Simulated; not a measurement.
The geometry has D3h symmetry (within 0.05 Å) and had no frequency check at the DFT level, so a distortion to lower symmetry isn't ruled out.

Species: closo-1,5-C2B3H5 (charge 0, multiplicity 1).

Calculation: PBE0-D3(BJ)/def2-SVP. No frequencies were computed at this level.

Input:
```yaml
crystal:
  periodic: [false, false, false]
  atoms:
    - { symbol: C, position_ang: [-0.594648, -0.797615, -0.513978] }
    - { symbol: C, position_ang: [0.59467, 0.797671, 0.513864] }
    - { symbol: B, position_ang: [0.030845, -0.600462, 0.895897] }
    - { symbol: B, position_ang: [0.775909, -0.0995, -0.743114] }
    - { symbol: B, position_ang: [-0.806819, 0.699923, -0.152608] }
    - { symbol: H, position_ang: [-1.164994, -1.56291, -1.007464] }
    - { symbol: H, position_ang: [1.165192, 1.562933, 1.007148] }
    - { symbol: H, position_ang: [0.064049, -1.246428, 1.860467] }
    - { symbol: H, position_ang: [1.610951, -0.206812, -1.542944] }
    - { symbol: H, position_ang: [-1.675254, 1.4532, -0.317268] }
basis:
  gaussian: { orbitals: def2-svp }
hamiltonian:
  xc: pbe0
  dispersion: d3bj
relax:
  max_steps: 150
```

Output:

```
Functional definition: PBE0
1097 factors; integrals over basis functions are off by at most 2.7e-4 eV
mean field evaluation 1: about -4169.1941 eV, gradient 5.0e1 eV
mean field evaluation 2: about -4166.3600 eV, gradient 6.0e1 eV
mean field evaluation 4: about -4175.8941 eV, gradient 4.6e-1 eV
mean field evaluation 8: about -4175.8956 eV, gradient 2.6e-3 eV
mean field -4175.89561916 eV, -153.4613334804 hartree, gradient 7.7e-5 eV, S^2 0.000000; 0 other end points of the search recorded, 0 dependent functions left out
reference -4175.89564615 eV, -153.4613344723 hartree; 16, 16 occupied and 79, 79 virtual orbitals, 1097 factors
relax step   1: F+E_penalty+E_count = -4176.06311827 eV  Δ(F+E_penalty+E_count) = +0.000e0 eV  max|allowed force component| = 1.188e0 eV/Å  Δτ_max = 0.0000 Å  (22 SCF iters, accepted)
these checks for a lower state are left out or cut short: starts, cluster_reference, orbital_swaps, neighbouring_geometries, increment
1097 factors; integrals over basis functions are off by at most 2.7e-4 eV
mean field evaluation 16: about -4175.9604 eV, gradient 4.2e-2 eV
mean field -4175.96040164 eV, -153.4637141925 hartree, gradient 4.1e-5 eV, S^2 0.000000; 0 other end points of the search recorded, 0 dependent functions left out
reference -4175.96042878 eV, -153.4637151899 hartree; 16, 16 occupied and 79, 79 virtual orbitals, 1097 factors
relax step   2: F+E_penalty+E_count = -4176.12741833 eV  Δ(F+E_penalty+E_count) = -6.430e-2 eV  max|allowed force component| = 4.038e-1 eV/Å  Δτ_max = 0.0182 Å  (23 SCF iters, accepted)
these checks for a lower state are left out or cut short: starts, cluster_reference, orbital_swaps, neighbouring_geometries, increment
1097 factors; integrals over basis functions are off by at most 2.7e-4 eV
mean field -4175.96654890 eV, -153.4639401003 hartree, gradient 3.8e-5 eV, S^2 0.000000; 0 other end points of the search recorded, 0 dependent functions left out
reference -4175.96657609 eV, -153.4639410995 hartree; 16, 16 occupied and 79, 79 virtual orbitals, 1097 factors
relax step   3: F+E_penalty+E_count = -4176.13348219 eV  Δ(F+E_penalty+E_count) = -6.064e-3 eV  max|allowed force component| = 1.777e-2 eV/Å  Δτ_max = 0.0062 Å  (24 SCF iters, accepted)
these checks for a lower state are left out or cut short: starts, cluster_reference, orbital_swaps, neighbouring_geometries, increment
1097 factors; integrals over basis functions are off by at most 2.7e-4 eV
mean field -4175.96658538 eV, -153.4639414411 hartree, gradient 6.2e-5 eV, S^2 0.000000; 0 other end points of the search recorded, 0 dependent functions left out
reference -4175.96661257 eV, -153.4639424400 hartree; 16, 16 occupied and 79, 79 virtual orbitals, 1097 factors
relax step   4: F+E_penalty+E_count = -4176.13355933 eV  Δ(F+E_penalty+E_count) = -7.714e-5 eV  max|allowed force component| = 8.923e-3 eV/Å  Δτ_max = 0.0025 Å  (18 SCF iters, accepted)
1097 factors; integrals over basis functions are off by at most 2.7e-4 eV
mean field evaluation 32: about -4175.9568 eV, gradient 1.7e0 eV
mean field -4175.96658538 eV, -153.4639414411 hartree, gradient 6.2e-5 eV, S^2 0.000000; 1 other end points of the search recorded, 0 dependent functions left out
reference -4175.96661257 eV, -153.4639424400 hartree; 16, 16 occupied and 79, 79 virtual orbitals, 1097 factors
Total energy: -4176.13358651 eV, -153.4700786193 hartree
Atom 0 at    -0.600753    -0.805859    -0.519297 Å, force    -0.006383    -0.008469    -0.005515 eV/Å
Atom 1 at     0.600732     0.805857     0.519302 Å, force     0.006391     0.008606     0.005495 eV/Å
Atom 2 at     0.030448    -0.592151     0.883672 Å, force     0.000211    -0.004021     0.005972 eV/Å
Atom 3 at     0.765259    -0.098178    -0.732929 Å, force     0.005103    -0.000682    -0.004962 eV/Å
Atom 4 at    -0.795737     0.690334    -0.150746 Å, force    -0.005349     0.004599    -0.000995 eV/Å
Atom 5 at    -1.176818    -1.578596    -1.017288 Å, force     0.006666     0.008888     0.005808 eV/Å
Atom 6 at     1.176792     1.578598     1.017293 Å, force    -0.006654    -0.008923    -0.005811 eV/Å
Atom 7 at     0.064752    -1.258380     1.877940 Å, force     0.000160    -0.004400     0.006472 eV/Å
Atom 8 at     1.626267    -0.208663    -1.557588 Å, force     0.005673    -0.000675    -0.005367 eV/Å
Atom 9 at    -1.691041     1.467039    -0.320358 Å, force    -0.005818     0.005076    -0.001097 eV/Å
Dipole moment:    -0.000001     0.000004    -0.000003 e Å
```

Cost: about 28 core-seconds (a rough figure).
